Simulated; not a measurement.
Series Cu(acnac)L: PBE0-D4/def2-TZVP single points on relaxed structures, gas phase. Binding counts from free atoms in the multiplicity of their measured ground term, without zero-point energy. Names give formal oxidation states. A dash marks a value that wasn't run or was left out as unsound. The structures are stationary points that may keep the symmetry of their start. Remarks come from the PBE and PBE0 runs and from stability tests at other levels; not every state was tested. HOMO above LUMO (over both spins in singlets and doublets, within one spin in higher multiplets; at PBE or PBE0), or a gap under 0.15 eV within one spin, warns that the state may not be the lowest or that an electron is smeared out.

| species | atoms | state | geometry | HOMO (eV) | LUMO (eV) | gap (eV) | vertical IE (eV) | vertical triplet (eV) | binding per atom (eV) | point group (within 0.1 Å) | remarks |
| --- | --- | --- | --- | --- | --- | --- | --- | --- | --- | --- | --- |
| Cu(acnac)(C2H2) (C7H10CuNO) | 20 | singlet | PBE-D4/def2-SVP | -5.76 | -0.53 | 5.22 | 7.40 | 3.02 | 4.41 | – | restricted SCF unstable in HF, gap within one spin near zero at PBE or PBE0 (triplet) |
| Cu(acnac)(C2H4) (C7H12CuNO) | 22 | singlet | r2SCAN-D4/def2-SVP | -5.77 | -0.46 | 5.31 | 7.43 | 3.09 | 4.33 | – | restricted SCF unstable in HF, gap within one spin near zero at PBE or PBE0 (+1 doublet) |
| Cu(acnac)(C3H6) (C8H14CuNO) | 25 | singlet | PBE-D4/def2-SVP | -5.72 | -0.45 | 5.26 | 7.34 | 3.04 | 4.33 | – | gap within one spin near zero at PBE or PBE0 (+1 doublet) |
| Cu(acnac)(AsMe3) (C8H17AsCuNO) | 29 | singlet | PBE-D4/def2-SVP | -5.31 | -0.30 | 5.01 | – | – | 4.11 | – | gap within one spin near zero at PBE or PBE0 (+1 doublet), gap within one spin near zero at PBE or PBE0 (triplet) |

The gap (eV) runs from 5.01 (Cu(acnac)(AsMe3)) to 5.31 (Cu(acnac)(C2H4)). The vertical IE (eV) runs from 7.34 (Cu(acnac)(C3H6)) to 7.43 (Cu(acnac)(C2H4)). The vertical triplet (eV) runs from 3.02 (Cu(acnac)(C2H2)) to 3.09 (Cu(acnac)(C2H4)).

Wall times, where recorded: PBE0-D4/def2-SVP single point (29 atoms), 12 s; PBE-D4/def2-SVP relaxation (3 runs, 20 to 29 atoms), 20 s to 2.6 min each; r2SCAN-D4/def2-SVP relaxation (22 atoms), 44 s; PBE0-D4/def2-TZVP single point (11 runs, 20 to 29 atoms), 18 s to 1.9 min each. They ran on 4 threads of Arm Neoverse V1 or Arm Neoverse V2. Launch command: `dft run in.yaml --threads 4 --pin off --events-out ev --progress --plain --max-ram 6963MiB`. This isn't a like-for-like benchmark. The hosts were shared with other jobs. The program was a development build.
